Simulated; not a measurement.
`[Se]=[C]1[O][AlH]1`. Charge 0, multiplicity 1. All single points use the PBE0-D4/def2-TZVP geometry.

```xyz
5

Se   -0.539    2.477   -0.636
C    -0.180    0.830   -0.180
O    -0.027    0.262    1.029
Al    0.210   -1.018   -0.172
H     0.536   -2.550   -0.042
```

Task: What is the dipole moment at r2SCAN/def2-TZVPP? (An estimate is asked.)

Result: the program gave: 4.57 D, with components (0.92, -4.45, -0.48) D in this frame, pointing from negative to positive charge.

Task: And with PBE, B3LYP, ωB97M-V? (Estimate.)

Result: the program gave: PBE 4.17 D, B3LYP 4.71 D, ωB97M-V 5.28 D.

Task: Give the Mulliken charges with r2SCAN, B3LYP, PBE in def2-TZVPP. (An estimate is asked.)

Result: Computed: 
```json
{"atom": "Se1", "r2SCAN": "-0.13", "B3LYP": "-0.13", "PBE": "-0.12"}
{"atom": "C2", "r2SCAN": "-0.01", "B3LYP": "0.05", "PBE": "0.05"}
{"atom": "O3", "r2SCAN": "-0.28", "B3LYP": "-0.27", "PBE": "-0.21"}
{"atom": "Al4", "r2SCAN": "0.48", "B3LYP": "0.39", "PBE": "0.29"}
{"atom": "H5", "r2SCAN": "-0.06", "B3LYP": "-0.04", "PBE": "-0.02"}
```

B3LYP here is the variant with VWN-RPA as its local correlation; programs differ in this.

Wall times of runs on this molecule (5 atoms): PBE0-D4/def2-TZVPP single point, 2.8 s; B97M-V/def2-TZVPP single point, 9.5 s; wB97M-V/def2-TZVPP single point, 12 s; PBE0-D4/def2-TZVP relaxation, 31 s; PBE0-D4/def2-TZVP vibrational analysis, 81 s. They ran on 2 threads of Arm Neoverse V1. The hosts were shared, and the program was a development build.
